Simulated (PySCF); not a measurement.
C3H5FO2. Atoms are numbered in the order given.

```xyz
11

C     -1.3927    -0.5534     1.0844
C     -0.6195     0.4242     0.2293
F     -1.2553     0.6235    -0.9655
C      0.8100    -0.0443     0.0169
O      1.5241    -0.3755     0.9262
O      1.1875    -0.0306    -1.2577
H     -1.5001    -1.5135     0.5586
H     -0.8575    -0.7246     2.0276
H     -2.3936    -0.1556     1.2997
H     -0.5422     1.4006     0.7434
H      2.1108    -0.3289    -1.2706
```
Charge 0, spin multiplicity 1.

The structure is a stationary point at PBE0-D3(BJ)/def2-SVP. The values are those of a single conformer.

Method: PySCF with PBE/def2-TZVP.

The molecule is in vacuum.

Computed frontier levels, gap, dipole moment and polarisability:
highest occupied level: -6.62 eV
lowest empty level: -1.25 eV
orbital gap: 5.37 eV
dipole moment: 0.09 D
quadrupole, principal values (traceless, Buckingham form, about the centre of nuclear charge): -12.61, 2.14, 10.47 D·Å
mean static polarisability: 45.0 bohr³ (6.67 Å³)
polarisability, principal values: 36.6, 46.2, 52.1 bohr³
